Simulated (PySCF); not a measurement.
Simulated Si 1s region for `N#C[Si@H](N)[SiH3]`, binding energy against the vacuum level.

Every computed line was given a Gaussian of 0.8 eV full width at half maximum and an area set by the number of equivalent atoms; the highest printed point is 100. Computed with delta-SCF UKS SCAN, pcX-2 on the ionised atom, pcseg-1 elsewhere, spin-free X2C in PySCF 2.14.0.

| binding energy (eV) | intensity |
| --- | --- |
| 1845.5 | 0 |
| 1845.6 | 1 |
| 1845.7 | 2 |
| 1845.8 | 4 |
| 1845.9 | 7 |
| 1846.0 | 14 |
| 1846.1 | 23 |
| 1846.2 | 37 |
| 1846.3 | 53 |
| 1846.4 | 70 |
| 1846.5 | 85 |
| 1846.6 | 96 |
| 1846.7 | 100 |
| 1846.8 | 98 |
| 1846.9 | 93 |
| 1847.0 | 88 |
| 1847.1 | 86 |
| 1847.2 | 88 |
| 1847.3 | 93 |
| 1847.4 | 98 |
| 1847.5 | 100 |
| 1847.6 | 96 |
| 1847.7 | 85 |
| 1847.8 | 70 |
| 1847.9 | 53 |
| 1848.0 | 37 |
| 1848.1 | 24 |
| 1848.2 | 14 |
| 1848.3 | 7 |
| 1848.4 | 4 |
| 1848.5 | 2 |
| 1848.6 | 1 |
| 1848.7 | 0 |

How many maxima does the curve show, and how many computed lines lie under it?

The curve has 2 maxima (at 1846.7 and 1847.5 eV). Under it lie 2 lines from 2 inequivalent silicon sites.

Decompose the envelope and assign each component. Numbering: `[N:1]#[C:2][Si@H:3]([NH2:4])[SiH3:5]`.

```
position (eV)  relative area   line  atoms   environment
      1846.67              1  Si 1s    Si5  SiH3 silicon
      1847.53              1  Si 1s    Si3   SiH silicon
```

Above which line width would these two lines show one maximum?

Two equal Gaussians merge once their distance is under 2σ = FWHM/1.177. With 0.86 eV between them that is a full width over 1.01 eV.

Lowest listed Si 1s: Si5, bonded to 3 H and Si. Highest, 0.86 eV above it: Si3, bonded to N, C, H and Si.

No satellites, vibrations or lifetime broadening are included. Isolated species at its PBE0-D3(BJ)/def2-SVP geometry (one conformer only).

Hardware: one thread, x86-64 server (shared host). Cost: 51 s.

Conformer computed: `[N:1]#[C:2][Si@H:3]([NH2:4])[SiH3:5]`: H–N4–Si3–C2 -77°, H–N4–Si3–C2 66°.
